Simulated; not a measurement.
Consider the substitution at a C–Si bond: `C=C[Si@@H](O)O[Si@@H](C)O` + `CSCO` → `COCSC` + `C=C[SiH](O)O[SiH2]O`.

Isolated molecules relaxed with PBE0-D4/def2-TZVP; ΔE leaves out vibrations. CCSD(T)/CBS adds triple-zeta CCSD(T) − MP2 to the extrapolated MP2 energy (def2 sets, frozen cores). Functionals use def2-TZVPP. Each species was taken in one conformer, which may not be the lowest.

| species | PBE0 energy (Eh) |
| --- | --- |
| `C=C[Si@@H](O)O[Si@@H](C)O` | -924.73143 |
| `CSCO` | -552.99171 |
| `COCSC` | -592.25498 |
| `C=C[SiH](O)O[SiH2]O` | -885.43144 |

Question: Work out ΔE.

Answer: ΔE = (-592.25498) + (-885.43144) − (-924.73143) − (-552.99171) = 0.03672 Eh = +96.4 kJ/mol. CCSD(T)/CBS gives +95.2 kJ/mol.

Largest T1 diagnostic among the species: 0.012.

In def2-TZVPP, CCSD(T) changes the Hartree–Fock value by +7.8 kJ/mol (the triples alone add −0.2 kJ/mol) and MP2 changes it by +11.7 kJ/mol.

Wall times of runs on species here: PBE0-D4/def2-TZVP vibrational analysis (2 runs), 2 to 3.2 min each. They ran on 2 to 4 threads of AMD EPYC 7B13 or Arm Neoverse V1. Shared hosts; development build.
